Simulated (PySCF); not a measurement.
C₅H₇Si (doublet state).
Z-matrix (Å and degrees, GFN2-xTB geometry), rows numbered from 1:
```
C 
Si  1  1.8980
C   2  1.9384  1  113.01
C   3  1.3073  2  106.19  1   116.86
C   4  1.4403  3  120.84  2    -0.61
C   5  1.3432  4  114.80  3     0.51
H   1  1.0854  2  110.59  3  -171.52
H   1  1.0852  2  110.83  3    69.00
H   1  1.0858  2  111.46  3   -51.36
H   2  1.4673  1  113.30  3  -127.67
H   3  1.0727  2  126.66  1   -64.01
H   5  1.0806  4  120.81  3  -179.41
H   6  1.0794  2  128.62  1    65.18
```

Identity: `C[Si@H]1C=[C]C=C1` [radical].

Method: PySCF 2.14.0, UKS B3LYP, pcH-1 on C H Si, non-relativistic, mean-field spin-orbit, GIAO. Isolated species at its GFN2-xTB geometry, gas phase. Couplings are sensitive to structure, and on GFN2-xTB geometries they can be far from those on DFT ones. Stability of the SCF solution: not tested.

(1) Where do the isotropic ENDOR lines of C4, C5, C6, C3, C1, H11, H12, H10, H13 and Si2 fall at 3345.8 mT, to first order?

(2) Which pairs are centred on the nuclear Larmor frequency, and which on half the coupling?

(3) At what field would the lower line of H10 fall to zero frequency?

Results:

(1) ν± = |νn ± a/2|, one line for each electron-spin manifold; νn = |g_N| × 7.62259 MHz/T × B.

| nuclei | isotope | g_N | νn (MHz) | a_iso (MHz) | lower line (MHz) | upper line (MHz) |
| --- | --- | --- | --- | --- | --- | --- |
| C4 | 13C | 1.4048 | 35.83 | 356.71 | 142.52 | 214.18 |
| C5 | 13C | 1.4048 | 35.83 | 48.92 | 11.37 | 60.29 |
| C6 | 13C | 1.4048 | 35.83 | 38.13 | 16.76 | 54.89 |
| C3 | 13C | 1.4048 | 35.83 | -9.88 | 30.89 | 40.77 |
| C1 | 13C | 1.4048 | 35.83 | 4.14 | 33.76 | 37.90 |
| H11 | 1H | 5.5857 | 142.46 | 81.48 | 101.71 | 183.20 |
| H12 | 1H | 5.5857 | 142.46 | 18.19 | 133.36 | 151.55 |
| H10 | 1H | 5.5857 | 142.46 | 10.31 | 137.30 | 147.61 |
| H13 | 1H | 5.5857 | 142.46 | 6.86 | 139.02 | 145.89 |
| Si2 | 29Si | -1.1106 | 28.32 | -106.18 | 24.77 | 81.41 |

The rows for 13C and 29Si, of low natural abundance, apply to labelled samples.

(2) Centred on νn, since |a| < 2νn: C5, C6, C3, C1, H11, H12, H10 and H13. Centred on |a|/2 and split by 2νn: C4 and Si2.

(3) Where νn = |a|/2, that is B = 5.16 MHz/(5.5857 × 7.62259 MHz/T) = 121 mT, as far as first order holds there.

Couplings of abundant isotopes left out: H7/H8/H9 (3.2 MHz).

Timing: the PySCF run behind this (13 atoms in its input) took 31 s of wall time on one thread of Intel Xeon 6975P-C, with a peak memory of 0.89 GiB. The host was shared with other jobs, which can slow a run.
